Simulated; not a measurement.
Md6+, 95 electrons, occupied as [Rn] 5f(5/2: 6, 7/2: 2) 7p(1/2: 1, 3/2: 0) (not the ground configuration).

All-electron calculation, Dirac Kohn-Sham, PBE, spin-unpolarised, spherical densities, finite nucleus; Fermi nuclear charge, rms radius 5.89 fm (estimated from 0.836 A^(1/3) + 0.57 fm). Program: a radial shooting solver on a logarithmic mesh with Libxc functionals.

Energy parts (hartree):
| part | energy |
|---|---|
| total | -35801.2203 |
| kinetic | 46418.2924 |
| electron-nucleus | -94479.8570 |
| Hartree | 12828.1057 |
| exchange-correlation | -567.7614 |

Orbitals (lengths in bohr, moments of r in powers of bohr; <r^-3> diverges for s and p1/2; r(90%) holds 90 % of the orbital's charge):
orbital  occ.  eigenvalue (hartree)  <r^-3>  r(90%)
1s1/2       2             -5360.392       -  0.0221
2s1/2       2             -1041.532       -  0.0777
2p1/2       2             -1009.429       -  0.0666
2p3/2       4             -783.1353   49880  0.0819
3s1/2       2             -273.2345       -   0.189
3p1/2       2             -258.1534       -   0.181
3p3/2       4             -204.7549   12900   0.209
3d3/2       4             -181.0204    2317   0.186
3d5/2       6             -170.8431    1678   0.194
4s1/2       2             -75.91450       -   0.393
4p1/2       2             -68.84196       -   0.393
4p3/2       4             -54.27369    3586   0.448
4d3/2       4             -43.11739   617.2   0.449
4d5/2       6             -40.54561   433.3   0.464
4f5/2       6             -25.85202   113.0   0.455
4f7/2       8             -25.13280   104.3   0.463
5s1/2       2             -20.31824       -   0.782
5p1/2       2             -17.36300       -   0.810
5p3/2       4             -13.52375   942.4   0.922
5d3/2       4              -9.17228   141.4    1.02
5d5/2       6              -8.59453   97.69    1.06
5f5/2       6              -3.68471   16.45    1.40
5f7/2       2              -3.58384   14.96    1.42
6s1/2       2              -5.50011       -    1.63
6p1/2       2              -4.51600       -    1.76
6p3/2       4              -3.73235   188.8    2.02
7p1/2       1              -1.87315       -    3.58
7p3/2       0              -1.67237   51.01    3.97

The highest occupied level is 7p1/2 at -50.971 eV. The electron density at the nucleus is 1.328e+07 e/bohr^3. The density falls to 0.001 e/bohr^3 at r = 3.68 bohr.

Run time: the run behind this took 0.27 s of wall time on one thread (processor not recorded).
